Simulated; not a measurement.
Consider the formal exchange of groups at a C–C bond: `C=CC(=N)F` + `Cl[SiH2]S[SiH2]Cl` → `C=C[SiH](Cl)S[SiH2]Cl` + `N=CF`.

Isolated molecules relaxed with PBE0-D4/def2-TZVP; ΔE leaves out vibrations. CCSD(T)/CBS is the MP2 limit (def2-TZVPP, def2-QZVPP) plus CCSD(T) − MP2 in def2-TZVPP, frozen cores. This one scheme is used for every species. Functionals use def2-TZVPP. B3LYP here is the variant with VWN-RPA as its local correlation; programs differ in this. One conformer a species, not always the lowest.

```tsv
level	ΔE (kJ/mol)	difference from CCSD(T)/CBS
PBE-D4	-5.8	4.6
r2SCAN-D4	-2.6	7.8
PBE0-D4	-7.1	3.3
B3LYP-D4	-7.4	3.0
ωB97M-V	-10.3	0.1
B2PLYP	-2.8	7.6
r2SCAN	-0.1	10.3
PBE0	-0.5	9.9
B3LYP	3.4	13.8
HF/def2-TZVPP	2.8	13.2
CCSD/def2-TZVPP	-7.9	2.5
HF/def2-QZVPP	2.3	12.7
MP2/def2-QZVPP	-13.9	-3.5
SCS-MP2/def2-QZVPP	-10.2	0.2
HF/CBS(def2)	2.3	12.7
CCSD/CBS(def2)	-9.4	1.0
CCSD(T)/CBS	-10.4	0
```

Largest T1 diagnostic among the species: 0.013.

In def2-TZVPP, CCSD(T) changes the Hartree–Fock value by −11.7 kJ/mol (the triples alone add −1.1 kJ/mol) and MP2 changes it by −15.6 kJ/mol. The D4 term adds −10.9 kJ/mol with B3LYP and −6.7 kJ/mol with PBE0; it sums over pairs of atoms, weighted by their polarisabilities, and B3LYP, whose exchange is more repulsive, gets the larger term.

CCSD(T)/CBS has its own doubt, a few kJ/mol and more with outer-core shells, so smaller differences from it don't rank the levels.

Wall-clock times of runs on species here (5 to 13 atoms): PBE-D4/def2-TZVPP single point (4 runs), 0.8 to 5 s each on 2 threads, plus one NVIDIA H100 GPU for one of the runs; CCSD(T)/def2-QZVPP single point, 5.7 min on 2 threads. They ran on various AMD EPYC and Arm Neoverse processors. The hosts and some GPUs were shared, and the program was a development build.
